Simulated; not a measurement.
Nudged elastic band run: H4O3Si

The input (input.yaml):

```yaml
crystal:
  periodic: [false, false, false]
  atoms:
    - { symbol: Si, position_ang: [-0.040612, -0.126285, 0.416842] }
    - { symbol: H, position_ang: [0.076205, 0.094701, 1.860748] }
    - { symbol: O, position_ang: [1.391087, -0.640444, -0.207689] }
    - { symbol: H, position_ang: [2.18126, -0.142173, -0.074039] }
    - { symbol: O, position_ang: [-0.53866, 1.298151, -0.212239] }
    - { symbol: H, position_ang: [-0.922693, 1.317991, -1.074989] }
    - { symbol: O, position_ang: [-1.117888, -1.294672, 0.025179] }
    - { symbol: H, position_ang: [-0.799002, -2.155769, -0.194514] }
basis:
  gaussian: { orbitals: def2-SVP }
hamiltonian:
  xc: hf
neb:
  order_check: false
  images: 5
  f_tol: 0.05
  max_iterations: 60
  spring: { min: 2.0, max: 10.0 }
  final_atoms:
    - { symbol: Si, position_ang: [-1.16876709, -0.050486, 0.57658555] }
    - { symbol: H, position_ang: [1.90061669, -0.04119179, 1.56521528] }
    - { symbol: O, position_ang: [1.39573355, 0.00370633, 0.76588139] }
    - { symbol: H, position_ang: [1.72092498, -0.67454268, 0.18982016] }
    - { symbol: O, position_ang: [-1.09736174, 1.28192134, -0.39155855] }
    - { symbol: H, position_ang: [-0.77296987, 1.17646028, -1.27493658] }
    - { symbol: O, position_ang: [-0.80862401, -1.2226827, -0.57478482] }
    - { symbol: H, position_ang: [-0.9398555, -2.12168478, -0.31692344] }
  initial_path:
    images:
      - { positions_ang: [[-0.040612, -0.126285, 0.416842], [0.076205, 0.094701, 1.860748], [1.391087, -0.640444, -0.207689], [2.18126, -0.142173, -0.074039], [-0.53866, 1.298151, -0.212239], [-0.922693, 1.317991, -1.074989], [-1.117888, -1.294672, 0.025179], [-0.799002, -2.155769, -0.194514]] }
      - { positions_ang: [[-0.02666596, -0.08317822, 0.28106313], [0.31978683, 0.04102232, 1.72687552], [1.53148324, -0.43261934, 0.03284591], [2.16553928, -0.41535311, 0.07027789], [-0.61870297, 1.33168872, -0.30893373], [-1.19172389, 1.27128836, -0.97033521], [-1.00239047, -1.30967887, -0.19570692], [-0.94762906, -2.05166985, -0.09678759]] }
      - { positions_ang: [[-0.01271993, -0.04007144, 0.14528426], [0.56336865, -0.01265636, 1.59300303], [1.67187948, -0.22479469, 0.27338082], [2.14981856, -0.68853323, 0.21459477], [-0.69874595, 1.36522644, -0.40562845], [-1.46075477, 1.22458572, -0.86568142], [-0.88689293, -1.32468575, -0.41659283], [-1.09625612, -1.94757069, 0.00093881]] }
      - { positions_ang: [[0.00122611, 0.00303534, 0.00950539], [0.80695048, -0.06633504, 1.45913055], [1.81227572, -0.01697003, 0.51391574], [2.13409784, -0.96171334, 0.35891166], [-0.77878892, 1.39876416, -0.50232318], [-1.72978566, 1.17788307, -0.76102763], [-0.7713954, -1.33969262, -0.63747875], [-1.24488317, -1.84347154, 0.09866522]] }
      - { positions_ang: [[-0.38877162, -0.01480511, 0.19853211], [1.17150589, -0.05795396, 1.49449212], [1.67342833, -0.01007791, 0.59790429], [1.99637355, -0.86598979, 0.30254783], [-0.88497986, 1.35981655, -0.46540164], [-1.41084706, 1.17740881, -0.93233061], [-0.78380494, -1.30068932, -0.61658077], [-1.14320728, -1.93620928, -0.03986433]] }
      - { positions_ang: [[-0.77876936, -0.03264556, 0.38755883], [1.53606129, -0.04957287, 1.5298537], [1.53458094, -0.00318579, 0.68189284], [1.85864927, -0.77026623, 0.24618399], [-0.9911708, 1.32086895, -0.42848009], [-1.09190847, 1.17693455, -1.10363359], [-0.79621448, -1.26168601, -0.59568279], [-1.04153139, -2.02894703, -0.17839388]] }
      - { positions_ang: [[-1.16876709, -0.050486, 0.57658555], [1.90061669, -0.04119179, 1.56521528], [1.39573355, 0.00370633, 0.76588139], [1.72092498, -0.67454268, 0.18982016], [-1.09736174, 1.28192134, -0.39155855], [-0.77296987, 1.17646028, -1.27493658], [-0.80862401, -1.2226827, -0.57478482], [-0.9398555, -2.12168478, -0.31692344]] }
```

Launched with:

```bash
$ dft run input.yaml --threads 1 --pin off --max-ram 2048MiB --backend cpu --events-out ev --progress --plain --runs-dir out
```

Output, in part (warnings, iteration lines, the closing report on the highest movable image, with atoms numbered from 0):

```
NEB end point (image 0): max|allowed force component| = 1.198e-2 eV/Å (the criterion of neb.relax_end_points is 1.000e-2)
NEB end point (image 6): max|allowed force component| = 2.838e-2 eV/Å (the criterion of neb.relax_end_points is 1.000e-2)
NEB iter   1: max|band force component| = 6.206e1 eV/Å  barrier→ = 9.2909 eV  barrier← = 6.8497 eV  Δτ_max = 0.2000 Å  (197 SCF iters)
NEB iter   2: max|band force component| = 4.772e1 eV/Å  barrier→ = 5.3590 eV  barrier← = 2.9178 eV  Δτ_max = 0.2000 Å  (136 SCF iters)
NEB iter   3: max|band force component| = 9.985e0 eV/Å  barrier→ = 4.1572 eV  barrier← = 1.7160 eV  Δτ_max = 0.2000 Å  (142 SCF iters)
NEB iter   4: max|band force component| = 5.056e0 eV/Å  barrier→ = 4.4413 eV  barrier← = 2.0001 eV  Δτ_max = 0.1938 Å  (141 SCF iters)
NEB iter   5: max|band force component| = 3.468e0 eV/Å  barrier→ = 4.5684 eV  barrier← = 2.1272 eV  Δτ_max = 0.1841 Å  (141 SCF iters)
NEB iter   6: max|band force component| = 2.170e0 eV/Å  barrier→ = 4.4974 eV  barrier← = 2.0562 eV  Δτ_max = 0.1875 Å  (144 SCF iters)
NEB iter   7: max|band force component| = 1.688e0 eV/Å  barrier→ = 4.4573 eV  barrier← = 2.0161 eV  Δτ_max = 0.1854 Å  (142 SCF iters)
NEB iter   8: max|band force component| = 4.661e0 eV/Å  barrier→ = 4.4427 eV  barrier← = 2.0015 eV  Δτ_max = 0.0963 Å  (123 SCF iters)
NEB iter   9: max|band force component| = 2.295e0 eV/Å  barrier→ = 4.4361 eV  barrier← = 1.9949 eV  Δτ_max = 0.0872 Å  (120 SCF iters)
NEB iter  10: max|band force component| = 5.458e-1 eV/Å  barrier→ = 4.4325 eV  barrier← = 1.9913 eV  Δτ_max = 0.0145 Å  (120 SCF iters)
NEB iter  11: max|band force component| = 3.895e-1 eV/Å  barrier→ = 4.4305 eV  barrier← = 1.9893 eV  CI = image 3  Δτ_max = 0.0265 Å  (116 SCF iters)
NEB iter  12: max|band force component| = 2.471e-1 eV/Å  barrier→ = 4.4368 eV  barrier← = 1.9956 eV  CI = image 3  Δτ_max = 0.0046 Å  (114 SCF iters)
NEB iter  13: max|band force component| = 4.324e-2 eV/Å  barrier→ = 4.4365 eV  barrier← = 1.9953 eV  CI = image 3  Δτ_max = 0.0045 Å  (242 SCF iters)
NEB iter  14: max|band force component| = 8.708e-2 eV/Å  barrier→ = 4.4364 eV  barrier← = 1.9952 eV  CI = image 3  Δτ_max = 0.0061 Å  (24 SCF iters)
NEB iter  15: max|band force component| = 7.443e-2 eV/Å  barrier→ = 4.4364 eV  barrier← = 1.9952 eV  CI = image 3  Δτ_max = 0.0036 Å  (118 SCF iters)
NEB iter  16: max|band force component| = 1.637e-2 eV/Å  barrier→ = 4.4363 eV  barrier← = 1.9951 eV  CI = image 3  Δτ_max = 0.0000 Å  (274 SCF iters)
Total energy: -14029.19225971 eV, -515.5633062163 hartree
Atom 0 at    -0.340318     0.033318     0.533912 Å, force     0.002942     0.009340     0.003627 eV/Å
Atom 1 at     0.941924    -0.113619     1.503595 Å, force    -0.001399    -0.003443     0.000965 eV/Å
Atom 2 at     1.501955    -0.020140     0.366912 Å, force     0.003080     0.002856    -0.003289 eV/Å
Atom 3 at     1.934087    -0.786178    -0.001733 Å, force    -0.002391    -0.000561     0.001843 eV/Å
Atom 4 at    -0.860365     1.344495    -0.295846 Å, force    -0.000769    -0.002824     0.001037 eV/Å
Atom 5 at    -1.126703     1.224241    -1.196367 Å, force    -0.000049     0.000485    -0.000554 eV/Å
Atom 6 at    -0.842998    -1.246682    -0.392610 Å, force    -0.000435    -0.006123    -0.004040 eV/Å
Atom 7 at    -0.977886    -2.083935     0.021436 Å, force    -0.000980     0.000271     0.000410 eV/Å
Dipole moment:     0.101406    -0.641746    -0.101744 e Å
```

The forces met the threshold. The band force fell under the threshold earlier too, but the program's further tests of the path sent the band on. Neighbouring images differ by up to 2.2 eV, so the band resolves the path poorly. Another band between the same ends (5 images) ends at a top of the same energy, where a vibrational analysis finds 1 clearly imaginary mode. The orbitals stay closed-shell, which can raise the energy where a bond breaks towards radicals; this wasn't checked here.

Final band (atoms are numbered from 1 in the order of the input):

| image | path coordinate (Å) | energy (eV) | Si1–H2 (Å) | Si1–O3 (Å) | H2–O3 (Å) |
| --- | --- | --- | --- | --- | --- |
| 0 | 0.00 | 0.00 | 1.47 | 1.64 | 2.56 |
| 1 | 1.31 | 1.34 | 1.47 | 1.66 | 1.98 |
| 2 | 1.71 | 3.56 | 1.52 | 1.75 | 1.55 |
| 3 | 1.97 | 4.44 | 1.61 | 1.85 | 1.27 |
| 4 | 2.24 | 3.64 | 1.80 | 1.98 | 1.03 |
| 5 | 2.64 | 2.73 | 2.27 | 2.22 | 0.95 |
| 6 | 3.50 | 2.44 | 3.22 | 2.57 | 0.95 |

Run time: 84 s on 1 thread of Arm Neoverse V1, with other jobs on the host, peak memory 0.14 GiB.
